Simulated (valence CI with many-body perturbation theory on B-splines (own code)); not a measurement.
Questions on Rn²¹⁺

Computed by valence CI with perturbative core correlation (CI+MBPT): five valence electrons over a frozen Dirac-Fock core [Kr] 4d10 4f14, a basis of 9 s, 9 p, 8 d, 6 f, 3 g, 1 h functions for each j, with the one-electron correlation potential Σ1 (screened to all orders), the two-electron term Σ2, the three-electron term Σ3, Breit, model QED; selected single and double excitations, second order for the rest (own B-spline code, finite nucleus).

No measured spectrum was set against this ion. As an estimate, levels hold to about 250 cm⁻¹ or 0.2 % of their energy and the worst to 1 %, as in measured heavy ions of charge 2 to 7; those with d or f electrons hold less well. The list stops below the first excitations out of the core.

Levels are named by their leading jj configuration (3d3/2^4 stands for four electrons in 3d with j = 3/2), which in mixed levels can hold well under half, so a name can repeat and another be missing.

Rates and lifetimes use the calculated energies. Strong lines usually hold to 10 to 20 %, long lifetimes can be off by a factor of two.

(1) What is the ground level?

(2) How well does LS coupling describe the low levels?

(3) What are the static dipole polarisabilities of the lowest levels?

(4) What is the ionisation energy?

(5) Name the longest-lived excited levels whose lifetime is computed, and their main decay.

Results:

(1) (5s^2 5p1/2^2 5p3/2) J=3/2, composition 46 % 5s²5p³ ²P° + 27 % 5s²5p³ ⁴S° + 26 % 5s²5p³ ²D°, g = 1.375.

(2) Among the lowest 6 levels the leading LS term, summed over configurations, holds 65 % on average. For single configurations the figures are 64 % in LS and 98 % in jj coupling. Terms mix most in the J = 3/2 level at 677960 cm⁻¹, where the leading one holds 38 %.

(3) (5s^2 5p1/2^2 5p3/2) J=3/2 0.272 (tensor 0.010); (5s^2 5p1/2 5p3/2^2) J=3/2 0.306 (tensor 0.0019); (5s^2 5p1/2 5p3/2^2) J=5/2 0.305 bohr³, of which the core gives 0.0526.

(4) 559.99 eV; NIST lists 580 ± 30 eV (theoretical).

(5) (5s^2 5p1/2 5p3/2^2) J=5/2 at 333030 cm⁻¹ lives 6.82 μs, mostly by M1 to (5s^2 5p1/2^2 5p3/2) J=3/2; (5s^2 5p1/2 5p3/2^2) J=1/2 at 362260 cm⁻¹ lives 2.33 μs, mostly by M1 to (5s^2 5p1/2^2 5p3/2) J=3/2.

Run time: the run behind this took 2.1 min of wall time on one thread of Arm Neoverse V1. The host was shared with other jobs.
